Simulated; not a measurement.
Values are calculated unless marked as measured or tabulated.
Species: Pa0.25+. Configuration: [Rn] 5f2.75 6d1 7s1 (fractional occupations, a model configuration). Code: a radial shooting solver on a logarithmic mesh with Libxc functionals. Model: Dirac Kohn-Sham, BLYP, spin-unpolarised, spherical densities, finite nucleus; open shells are shared between the two j in proportion to 2j + 1; Fermi nuclear charge, rms radius 5.6995 fm.

Radial electron density D(r) = 4 pi r^2 rho(r):

r (bohr),D(r) (e/bohr)
0.003227,83.64
0.004444,108.3
0.00612,129.5
0.008428,140.0
0.0117,135.8
0.01611,124.9
0.02219,127.7
0.03056,154.4
0.04208,175.6
0.05795,157.5
0.0798,142.3
0.1108,168.0
0.1526,145.0
0.2101,103.7
0.2893,121.5
0.3984,86.87
0.5487,43.46
0.7617,34.09
1.049,19.10
1.445,10.57
1.989,5.843
2.74,2.213
3.773,0.8331
5.237,0.3157
7.212,0.07246
9.932,0.007784
13.68,0.0004334

D(r) has 4 maxima, at r = 0.00898, 0.0428, 0.119, 0.296 bohr, and minima at 0.0183, 0.0755, 0.212 bohr, inside which lie 2.06, 10.91, 30.10 electrons.

Run time: the calculation behind this took 0.23 s of wall time on one thread (processor not recorded).
